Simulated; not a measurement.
All-electron atom: Pa32+ in [Kr] 4d10 4f13. Method: Dirac Kohn-Sham, Slater X-alpha with alpha = 0.865, spin-unpolarised, spherical densities, finite nucleus; open shells are shared between the two j in proportion to 2j + 1; Fermi nuclear charge, rms radius 5.6995 fm; computed with a radial shooting solver on a logarithmic mesh with Libxc functionals.

Radial electron density D(r) = 4 pi r^2 rho(r):

```
   r/bohr * D(r) (the largest magnitude, 175, reaches the edge; | marks zero)
0.0007009 |   *
0.0007966 |    *
0.0008982 |     *
 0.001013 |      *
 0.001142 |       *
 0.001287 |        *
 0.001452 |          *
  0.00165 |            *
  0.00186 |              *
 0.002097 |                *
 0.002365 |                  *
 0.002666 |                     *
 0.003006 |                        *
 0.003417 |                           *
 0.003852 |                              *
 0.004343 |                                *
 0.004897 |                                   *
 0.005521 |                                      *
 0.006225 |                                        *
 0.007075 |                                          *
 0.007978 |                                           *
 0.008995 |                                           *
  0.01014 |                                           *
  0.01143 |                                          *
    0.013 |                                        *
  0.01465 |                                       *
  0.01652 |                                      *
  0.01863 |                                      *
    0.021 |                                      *
  0.02368 |                                        *
  0.02691 |                                           *
  0.03035 |                                               *
  0.03421 |                                                   *
  0.03858 |                                                     *
  0.04349 |                                                      *
  0.04904 |                                                     *
  0.05574 |                                                  *
  0.06284 |                                              *
  0.07085 |                                            *
  0.07989 |                                           *
  0.09007 |                                              *
   0.1024 |                                                 *
   0.1154 |                                                    *
   0.1301 |                                                   *
   0.1467 |                                               *
   0.1654 |                                        *
   0.1865 |                                  *
    0.212 |                               *
    0.239 |                                *
   0.2695 |                                  *
   0.3039 |                                   *
   0.3426 |                                 *
   0.3863 |                           *
   0.4391 |                   *
    0.495 |           *
   0.5582 |     *
   0.6293 |  *
   0.7096 |*
      0.8 *
   0.9093 *
    1.025 *
    1.156 *
```

D(r) has 4 maxima, at r = 0.00899, 0.0428, 0.120, 0.299 bohr, and minima at 0.0183, 0.0761, 0.217 bohr, inside which lie 2.06, 10.98, 30.52 electrons.

Cost: the calculation behind this took 0.15 s (wall time) on one thread (processor not recorded).
